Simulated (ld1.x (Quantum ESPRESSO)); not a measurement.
## PBE ultrasoft dataset for berkelium, scalar-relativistic all-electron reference.

Bk (Z = 97), ultrasoft, made with ld1.x (Quantum ESPRESSO) 7.5 (PBE, scalar-relativistic). Core [Xe] 4f14 5d10, reference 5f9 6s2 6p6 6d0 7s2 7p0. Waves: 6s (bound): rcut 1.70, rcutus 1.85 bohr; 7s (bound): rcut 1.70, rcutus 1.85 bohr; 6p (bound): rcut 2.20, rcutus 2.70 bohr; 7p (bound, empty): rcut 2.20, rcutus 2.70 bohr; 6d (bound, empty): rcut 2.85, rcutus 3.25 bohr; 6d channel at 0.45 Ry: rcut 2.85, rcutus 3.25 bohr; 5f (bound): rcut 0.90, rcutus 0.95 bohr; 5f channel at 1.15 Ry: rcut 0.90, rcutus 0.95 bohr. Local part: all-electron potential smoothed inside 1.75 bohr (lloc = -1). Core correction: a·sin(br)/r model core inside 0.70 bohr. Augmentation charge: PSQ, inside the norm-conserving radii.

All-electron outer shells of the reference configuration (PBE, scalar-relativistic, ld1.x):

```csv
shell,level (eV),outermost node (bohr),outermost maximum (bohr)
5p,-252.34,0.37,0.64
5d,-121.38,0.39,0.71
6s,-54.46,0.70,1.21
6p,-23.74,0.80,1.47
7s,-3.94,1.59,3.32
5f,-3.58,0.39,0.89
6d,-0.90,0.96,2.43
7p,-0.89,2.08,5.14
```

(1) Is the overlap operator S = 1 + Σ q|β⟩⟨β| positive definite (Bessel basis up to 400 Ry)?

(2) Tests: 5f9 6s2 6p6 6d0 7s1 7p0; 5f9 6s2 6p6 6d0 7s0 7p0; 5f8 6s2 6p6 6d0 7s0 7p0; 5f9 6s2 6p6 6d0 7s0 7p2; 5f8 6s2 6p6 6d1 7s1 7p0; 5f9 6s2 6p6 6d1 7s0 7p0; 5f9 6s2 6p5 6d0 7s2 7p0. Which has the largest error in its energy relative to the reference configuration, and how large is it?

## Answers

(1) No: its lowest eigenvalue is -0.180, in the p channel, so the generalised eigenproblem breaks down once the basis is large enough.

(2) 5f8 6s2 6p6 6d1 7s1 7p0, with +215 meV (all-electron minus pseudo) on +11.47 eV.

The ghost test of this file was not conclusive. Its overlap operator is not positive definite in a basis up to 400 Ry (lowest eigenvalue p -0.18), so the file is unfit for use: the generalised eigenproblem breaks down once the basis is large enough, and its test numbers describe a broken file.

Timing: the calculation behind this took 3.4 s (wall time) on one thread (processor not recorded).
